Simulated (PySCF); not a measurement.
Magnetisability: `C=CC(=C=O)[Se]C#N`, C$_{5}$H$_{3}$NOSe

Geometry:
```
atom   x (Å)   y (Å)   z (Å)
  C1  -1.249  -1.344  -0.112
  C2  -1.169  -0.070   0.244
  C3  -0.113   0.834  -0.161
  C4   0.074   2.087   0.159
  O5   0.308   3.199   0.385
 Se6   1.306   0.308  -1.393
  C7   2.340  -0.541  -0.148
  N8   2.984  -1.077   0.636
  H9  -0.506  -1.804  -0.744
 H10  -2.056  -1.970   0.221
 H11  -1.913   0.382   0.886
```

Theory: PySCF 2.14.0, GIAO CAM-B3LYP/pcSseg-1 magnetisability, rotational g tensor and spin-rotation constants, non-relativistic, gas phase. Geometry: GFN2-xTB.

The calculation is non-relativistic, which matters for the atoms heavier than Zn.

(1) How diamagnetic is it, and how anisotropic?

(2) Split it along the inertial axes a, b, c into diamagnetic and paramagnetic parts about the centre of mass, with the quadrupole moment.

(3) And the rotational g tensor?

## Answers

(1) Isotropic -1273 × 10⁻³⁰ J/T², or -76.7 × 10⁻⁶ cm³/mol; principal values -1482, -1197, -1141 × 10⁻³⁰ J/T², anisotropy 317 × 10⁻³⁰ J/T² (root of half the summed squared differences of the principal values). The susceptibility is in cgs units.

(2) 
| axis | χ (10⁻⁶ cm³/mol) | diamagnetic (10⁻⁶ cm³/mol) | paramagnetic (10⁻⁶ cm³/mol) | summed x² of all electrons (Å²) | quadrupole Θ (D Å) |
| --- | --- | --- | --- | --- | --- |
| a | -76.9 | -801.9 | 725.0 | 166.9 | -1.70 |
| b | -69.2 | -965.5 | 896.3 | 128.3 | +5.62 |
| c | -83.9 | -1252.6 | 1168.7 | 60.7 | -3.92 |

Anisotropies 2χaa − χbb − χcc = -0.8 and 2χbb − χaa − χcc = +22.5 × 10⁻⁶ cm³/mol. Θ is traceless in Buckingham's convention.

(3) 
| axis | rotational constant (GHz) | g | nuclear part | electronic part |
| --- | --- | --- | --- | --- |
| a | 1.6313 | -0.0228 | 0.5328 | -0.5556 |
| b | 1.2450 | -0.0245 | 0.4998 | -0.5243 |
| c | 0.9790 | -0.0099 | 0.5276 | -0.5375 |

Asymmetric top; isotopes 12C, 1H, 14N, 16O, 80Se; no vibrational averaging.

Cost: the PySCF run behind this (11 atoms in its input) took 40 s on one thread of Arm Neoverse V1, with a peak memory of 0.9 GiB. The host was shared with other jobs, which can slow a run.
